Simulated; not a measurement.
Polarisability of the radium ion Ra+, [Rn] 7s1, at imaginary frequency. All-electron calculation, scalar-relativistic Kohn-Sham, LB94 model potential, spin-polarised, spherical densities, finite nucleus; open shells are filled with parallel spins first (spin-orbit coupling, left out, can overturn this in heavy ions); Fermi nuclear charge, rms radius 5.7211 fm. Program: a radial shooting solver on a logarithmic mesh with Libxc functionals. Response by self-consistent Sternheimer equations with the Hartree and adiabatic LDA kernel, the relativistic mass of each level held fixed and spin-orbit coupling left out.

| w (hartree) | alpha1(iw) (bohr^3) | alpha2(iw) (bohr^5) |
|---|---|---|
| 0.00266 | 78.29 | 2579 |
| 0.0143 | 77.57 | 2375 |
| 0.0360 | 73.81 | 1707 |
| 0.0697 | 64.11 | 1041 |
| 0.118 | 49.24 | 670.4 |
| 0.186 | 34.55 | 460.3 |
| 0.280 | 23.76 | 313.6 |
| 0.413 | 16.62 | 205.3 |
| 0.605 | 11.59 | 128.7 |
| 0.892 | 7.701 | 76.56 |
| 1.35 | 4.711 | 42.08 |
| 2.12 | 2.610 | 20.48 |
| 3.59 | 1.264 | 8.330 |
| 6.94 | 0.4709 | 2.552 |
| 17.5 | 0.1083 | 0.4462 |

Static values: alpha1 = 78.32 bohr^3 (11.61 angstrom^3; uncoupled 107.5), alpha2 = 2588 bohr^5, alpha3 = 21390 bohr^7. C6 = 833.4, C8 = 75600, triple-dipole C9 = 43500 atomic units. One-pole (London) frequency 4 C6 / (3 alpha1^2) = 0.181 hartree, against 0.418 for minus the highest occupied eigenvalue.

Time and hardware: the run behind this took 2.4 s of wall time on one thread (processor not recorded).
